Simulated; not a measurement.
Results of a calculation; reference values are marked as such.
The berkelium ion Bk68+, 29 electrons, occupied as [Ar] 3d10 4s1.

Code: a radial shooting solver on a logarithmic mesh with Libxc functionals. Model: Dirac Kohn-Sham, PBE, spin-unpolarised, spherical densities, point nucleus.

Energy parts (hartree):
| part | energy |
|---|---|
| total | -27955.5970 |
| kinetic | 36365.9629 |
| electron-nucleus | -68045.6941 |
| Hartree | 4076.0084 |
| exchange-correlation | -351.8742 |

Orbitals (lengths in bohr, moments of r in powers of bohr; <r^-3> diverges for s and p1/2; r(max) is where P^2 peaks):
orbital  occ.  eigenvalue (hartree)    r(max)  <r^-3>      <r>       <r^4>
1s1/2       2             -5019.618  0.007331       -  0.01257   1.461e-07
2s1/2       2             -1088.999   0.04457       -  0.05180  0.00001907
2p1/2       2             -1058.027   0.03131       -  0.04164  0.00001072
2p3/2       4             -873.0770   0.04089   43200  0.05251  0.00002217
3s1/2       2             -392.4874    0.1251       -   0.1330   0.0006254
3p1/2       2             -379.0222    0.1153       -   0.1243   0.0005204
3p3/2       4             -333.7462    0.1334   11600   0.1424   0.0008528
3d3/2       4             -314.0061    0.1018    2083   0.1220   0.0005160
3d5/2       6             -304.9276    0.1065    1555   0.1272   0.0005916
4s1/2       1             -196.4590    0.2614       -   0.2617    0.008319

The highest occupied level is 4s1/2 at -5345.9 eV. Summed over all electrons, <r^2> = 0.4553 bohr^2, which gives a Langevin (diamagnetic) susceptibility term of -0.361 x 10^-6 cm^3/mol. The density falls to 0.001 e/bohr^3 at r = 0.63 bohr. For comparison, the ionisation energy in NIST's Atomic Spectra Database is 5360 eV (theoretical). In exact Kohn-Sham theory the highest level is minus the ionisation energy, but local and semilocal functionals leave it too shallow, through self-interaction and a potential that decays too fast; potentials with the right tail come closer.

Beside tabulated values, note that spin-unpolarised runs miss the spin-polarisation part of the exchange energy of open shells.

Cost: the calculation behind this took 0.07 s of wall time on one thread (processor not recorded).
